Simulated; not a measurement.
Species: CH5AlB, SMILES `[BH2][Al-][CH3]` (charge -1, multiplicity 3).

Question: Give a relaxed geometry from PBE0-D3(BJ)/def2-TZVPD.

Answer: This is not unique; one that fits is the end point of this relaxation (other conformers can exist; outside a Z-matrix the atoms follow the SMILES, hydrogens last).
Z-matrix (Å, degrees):
```
Al
C 1 2.0224
H 2 1.0963 1 111.93
H 2 1.0968 3 106.87 1 -122.37
H 2 1.0982 3 108.00 4 -115.86
B 1 2.0599 2 124.75 3 124.03
H 6 1.2114 1 124.62 2 179.93
H 6 1.2184 7 115.71 1 -180.00
```
